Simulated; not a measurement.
Cm39+, configuration [Kr] 4d10 4f11.

All-electron calculation, scalar-relativistic Kohn-Sham, PBEsol, spin-polarised, spherical densities, finite nucleus; open shells are filled with parallel spins first (spin-orbit coupling, left out, can overturn this in heavy ions); Fermi nuclear charge, rms radius 5.8153 fm. Program: a radial shooting solver on a logarithmic mesh with Libxc functionals.

Energy parts (eV):
| part | energy |
|---|---|
| total | -826380.65 |
| kinetic | 992516.52 |
| electron-nucleus | -2026019.31 |
| Hartree | 219252.92 |
| exchange-correlation | -12130.79 |

Orbitals (lengths in bohr, moments of r in powers of bohr):
| orbital | occ. | eigenvalue (eV) | <1/r> |
|---|---|---|---|
| 1s up | 1 | -130094.9 | 132.5 |
| 1s down | 1 | -130094.9 | 132.5 |
| 2s up | 1 | -25878.87 | 31.29 |
| 2s down | 1 | -25878.67 | 31.29 |
| 2p up | 3 | -21440.47 | 25.52 |
| 2p down | 3 | -21440.27 | 25.52 |
| 3s up | 1 | -7651.557 | 11.52 |
| 3s down | 1 | -7647.242 | 11.52 |
| 3p up | 3 | -6429.133 | 9.911 |
| 3p down | 3 | -6424.504 | 9.916 |
| 3d up | 5 | -5439.456 | 9.148 |
| 3d down | 5 | -5435.818 | 9.153 |
| 4s up | 1 | -2951.549 | 5.157 |
| 4s down | 1 | -2945.356 | 5.152 |
| 4p up | 3 | -2540.255 | 4.525 |
| 4p down | 3 | -2534.534 | 4.521 |
| 4d up | 5 | -2157.108 | 4.135 |
| 4d down | 5 | -2151.449 | 4.129 |
| 4f up | 7 | -1773.224 | 3.841 |
| 4f down | 4 | -1766.660 | 3.837 |

The highest occupied level is 4f down at -1766.7 eV. Spin moment in Bohr magnetons: 3.

Time and hardware: the calculation behind this took 0.21 s on one thread (processor not recorded).
